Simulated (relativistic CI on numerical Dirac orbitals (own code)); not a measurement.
Crystal-field levels of Bh⁴⁺, 6d3

Calculated by Dirac-Coulomb-Breit CI, separate exchange-only KLI orbitals for each configuration, a model potential for QED, one configuration in a parametric crystal field, unscaled Slater integrals (own radial code). With so little scaling, terms lie 10 to 35 % too far apart, which can change the order of excited levels.

Field parameters in Wybourne normalisation: D4h B²₀ = −7Ds, B⁴₀ = 21(Dq − Dt), B⁴₄ = 21√(5/14) Dq. The field is a parameter set, without covalency.

S is read from ⟨S²⟩ = S(S + 1).

Levels (cm⁻¹, degeneracy): 0 (2), 502 (2), 12461 (2), 13544 (2), 16376 (2), 16732 (2), 18294 (2), 24881 (2), 27448 (2), 28316 (2), 29258 (2), 30349 (2).

(1) Which field gives this pattern?
A. D4h, 10Dq = 32150, Ds = 2590, Dt = 600 cm⁻¹
B. D4h, 10Dq = 32150, Ds = -1500, Dt = 600 cm⁻¹
C. D4h, 10Dq = 32150, Ds = 1770, Dt = 600 cm⁻¹
D. D4h, 10Dq = 32150, Ds = -270, Dt = 600 cm⁻¹

## Answers

(1) C. D4h, 10Dq = 32150, Ds = 1770, Dt = 600 cm⁻¹, ground level with S = 1.38.
